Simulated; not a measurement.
Reactions of BH5O2SSi (`BO[SiH](O)S`).

Program: an electronic-structure code. Geometries: PBE0-D4/def2-TZVP. ΔE: electronic, gas phase. CCSD(T)/CBS is the MP2 limit (def2-TZVPP, def2-QZVPP) plus CCSD(T) − MP2 in def2-TZVPP, frozen cores. This one scheme is used for every species. DFT in def2-TZVPP. One conformer a species, not always the lowest.

```tsv
reaction	CCSD(T)/CBS(def2) (kcal/mol)
`BO[SiH](O)S` + `[SiH3]P` → `O[SiH](S)P[SiH3]` + `BO`	15.6
`BO[SiH](O)S` + HCl → `BO[SiH](S)Cl` + H₂O	1.1
`BO[SiH](O)S` + SiH₄ → `BO[SiH](O)[SiH3]` + H₂S	17.7
`BO[SiH](O)S` + H₂ → `O[SiH2]S` + `BO`	19.5
`BO[SiH](O)S` + `N=C(O)[SiH3]` → `B/N=C(/O)[SiH3]` + `O[SiH](O)S`	6.3
`BO[SiH](O)S` → `BO` + `O[Si]S`	58.3
`BO[SiH](O)S` + `O[SiH2]F` → `BO[SiH2]F` + `O[SiH](O)S`	?
`BO[SiH](O)S` + H–F → `O[SiH](F)S` + `BO`	?
```

(1) Fill in the missing values. (Best estimate.)

Largest T1 diagnostic: 0.015, for `B/N=C(/O)[SiH3]`.

## Answers

(1) The program gave: `BO[SiH](O)S` + `O[SiH2]F` → `BO[SiH2]F` + `O[SiH](O)S`: +0.3 kcal/mol; `BO[SiH](O)S` + H–F → `O[SiH](F)S` + `BO`: -12.0 kcal/mol.

Wall-clock times of runs on species here: PBE0-D4/def2-TZVP vibrational analysis (18 runs), 0.15 s to 4.1 min each. They ran on 2 to 4 threads of various AMD EPYC, Arm Neoverse and Intel Xeon processors (where recorded). Some shared hosts; development build.
